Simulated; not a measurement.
The pair A = BFH2 (SMILES BF) (first 4 atoms), B = H2O (SMILES O); geometry from B3LYP-D3(BJ)/def2-TZVP.
(charge 0, multiplicity 1):
```xyz
7

B     -0.32078     0.54307     1.32238
F     -0.58586    -0.69213     0.77600
H      0.71386     1.04777     0.98143
H     -1.28113     1.23265     1.53136
O      0.10058     0.11061     2.99653
H      0.84536    -0.50681     2.97044
H     -0.64738    -0.36728     3.38221
```

Cores are frozen in the correlated methods.

Programs: an electronic-structure code with Gaussian orbitals. Each number belongs to the level named beside it.

Total energies (hartree), monomers frozen at their geometry in the pair:

```
structure              MP2/aug-cc-pVDZ  CCSD(T)/aug-cc-pVDZ  CCSD(T)/aug-cc-pVTZ
---------------------  ---------------  -------------------  -------------------
AB                        -201.9020584         -201.9390726         -202.1212359
A in the pair's basis     -125.6168828         -125.6415429         -125.7520226
B in the pair's basis      -76.2628450          -76.2759809          -76.3429972
A                         -125.6147059         -125.6392197         -125.7511294
B                          -76.2606759          -76.2736824          -76.3420426
```

Question: Work out the interaction energy without and with the counterpoise correction, and the superposition error, for each level.

Answer: 
E(AB) − E(A) − E(B), times 627.509 kcal/mol, with the monomers in their own basis and then in the pair's basis:
- MP2/aug-cc-pVDZ: -16.74 uncorrected, -14.01 corrected; the monomers gain 2.73 kcal/mol from borrowed functions
- CCSD(T)/aug-cc-pVDZ: -16.42 uncorrected, -13.52 corrected; the monomers gain 2.90 kcal/mol from borrowed functions
- CCSD(T)/aug-cc-pVTZ: -17.61 uncorrected, -16.45 corrected; the monomers gain 1.16 kcal/mol from borrowed functions
